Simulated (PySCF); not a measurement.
Field gradients from PBE0/pcSseg-1 densities (PySCF, non-relativistic) at GFN2-xTB geometries, isolated species, one conformer each; χzz is the principal value of largest magnitude, with Q(14N) = 0.02044 b, Q(17O) = −0.0256 b, Q(35Cl) = −0.0817 b. GFN2-xTB bond lengths can be off by several hundredths of an ångström, more for odd bonds, and the gradients follow them. With so small a basis the couplings can be 20 % off.

Q: These 14N couplings (χzz in MHz, η) are listed in rising order: (-5.491, 0.51); (-5.219, 0.45); (-3.643, 0.50); (-2.925, 0.67); (-2.719, 0.17); (-0.216, 0.83). Assign them to: N6 (nitrogen bridging silicon atoms) in `[NH2:1][Si@@H:2]1[CH2:3][CH2:4][Si@H:5]([NH:6][SiH3:7])[O:8]1`; the imine nitrogen of `C=N[C@H]1CCCC12CCC2`; N7 (silicon-bound nitrogen) in `[CH2:1]=[CH:2][CH2:3][N:4]1[SiH2:5][CH2:6][NH:7][Si@H:8]1[CH3:9]`; N2 (nitrogen bound to a carbonyl carbon) in `[CH3:1][N:2]([SiH3:3])[C:4](=[O:5])[Si@H:6]([NH2:7])[SiH3:8]`; N6 (nitrogen bridging silicon atoms) in `[CH3:1][N:2]([CH:3]=[O:4])[SiH2:5][N:6]([SiH3:7])[SiH3:8]`; the iminium nitrogen of `C=[N+](C)CC1CC1`.

A: -5.491 MHz, η 0.51: the imine nitrogen of `C=N[C@H]1CCCC12CCC2`; -5.219 MHz, η 0.45: N7 (silicon-bound nitrogen) in `[CH2:1]=[CH:2][CH2:3][N:4]1[SiH2:5][CH2:6][NH:7][Si@H:8]1[CH3:9]`; -3.643 MHz, η 0.50: N6 (nitrogen bridging silicon atoms) in `[NH2:1][Si@@H:2]1[CH2:3][CH2:4][Si@H:5]([NH:6][SiH3:7])[O:8]1`; -2.925 MHz, η 0.67: N2 (nitrogen bound to a carbonyl carbon) in `[CH3:1][N:2]([SiH3:3])[C:4](=[O:5])[Si@H:6]([NH2:7])[SiH3:8]`; -2.719 MHz, η 0.17: N6 (nitrogen bridging silicon atoms) in `[CH3:1][N:2]([CH:3]=[O:4])[SiH2:5][N:6]([SiH3:7])[SiH3:8]`; -0.216 MHz, η 0.83: the iminium nitrogen of `C=[N+](C)CC1CC1`.

Question: Rank these 17O sites by the size of the quadrupole coupling, smallest first.
A. The siloxane oxygen of `N[Si@@H]1CC[Si@H](N[SiH3])O1`
B. The carbonyl oxygen of `NC(=O)[SiH2]N([SiH3])C[SiH3]`
C. O8 (alcohol oxygen) in `[CH2:1]=[C:2]([Cl:3])[CH2:4][O:5][CH2:6][CH2:7][OH:8]`
D. O7 (carbonyl oxygen) in `[CH3:1][O:2][C@@H:3]([CH3:4])[CH2:5][C:6](=[O:7])[Cl:8]`

Answer: A (4.936 MHz), B (8.369 MHz), D (9.589 MHz), C (11.84 MHz).

Q: These 35Cl couplings (χzz in MHz, η) are listed in rising order: (-73.74, 0.01); (-60.99, 0.35); (-40.71, 0.01). Assign them to: the chlorine bonded to C of `CO[C@@H](C)CC(=O)Cl`; the alkyl chlorine of `C=C[C@](C)(Cl)C1=C[SiH2]C1`; the silicon-bound chlorine of `CC#C[Si@@H](Cl)CC1CC1`.

A: -73.74 MHz, η 0.01: the alkyl chlorine of `C=C[C@](C)(Cl)C1=C[SiH2]C1`; -60.99 MHz, η 0.35: the chlorine bonded to C of `CO[C@@H](C)CC(=O)Cl`; -40.71 MHz, η 0.01: the silicon-bound chlorine of `CC#C[Si@@H](Cl)CC1CC1`.

All sites together:

```
nucleus                                                                                                      site  Vzz (au)     η  χzz (MHz)
    14N     N6 (nitrogen bridging silicon atoms) in [NH2:1][Si@@H:2]1[CH2:3][CH2:4][Si@H:5]([NH:6][SiH3:7])[O:8]1    -0.759  0.50     -3.643
    14N                                                                 the imine nitrogen of C=N[C@H]1CCCC12CCC2    -1.143  0.51     -5.491
    14N           N7 (silicon-bound nitrogen) in [CH2:1]=[CH:2][CH2:3][N:4]1[SiH2:5][CH2:6][NH:7][Si@H:8]1[CH3:9]    -1.087  0.45     -5.219
    14N  N2 (nitrogen bound to a carbonyl carbon) in [CH3:1][N:2]([SiH3:3])[C:4](=[O:5])[Si@H:6]([NH2:7])[SiH3:8]    -0.609  0.67     -2.925
    14N         N6 (nitrogen bridging silicon atoms) in [CH3:1][N:2]([CH:3]=[O:4])[SiH2:5][N:6]([SiH3:7])[SiH3:8]    -0.566  0.17     -2.719
    14N                                                                   the iminium nitrogen of C=[N+](C)CC1CC1    -0.045  0.83     -0.216
    17O                           O7 (carbonyl oxygen) in [CH3:1][O:2][C@@H:3]([CH3:4])[CH2:5][C:6](=[O:7])[Cl:8]    -1.594  0.46      9.589
    17O                              O8 (alcohol oxygen) in [CH2:1]=[C:2]([Cl:3])[CH2:4][O:5][CH2:6][CH2:7][OH:8]    -1.968  0.90      11.84
    17O                                                       the carbonyl oxygen of NC(=O)[SiH2]N([SiH3])C[SiH3]    -1.391  0.10      8.369
    17O                                                       the siloxane oxygen of N[Si@@H]1CC[Si@H](N[SiH3])O1     0.821  0.42     -4.936
   35Cl                                                           the chlorine bonded to C of CO[C@@H](C)CC(=O)Cl     3.177  0.35     -60.99
   35Cl                                                          the alkyl chlorine of C=C[C@](C)(Cl)C1=C[SiH2]C1     3.841  0.01     -73.74
   35Cl                                                       the silicon-bound chlorine of CC#C[Si@@H](Cl)CC1CC1     2.121  0.01     -40.71
```

Run times: 11 timed runs behind this (PBE0/pcSseg-1 NMR shielding; inputs of 17 to 25 atoms) needed 24 s to 2.6 min of wall time each (median 64 s), on one thread of various Arm Neoverse and Intel Xeon processors (where recorded). Some hosts were shared with other jobs.
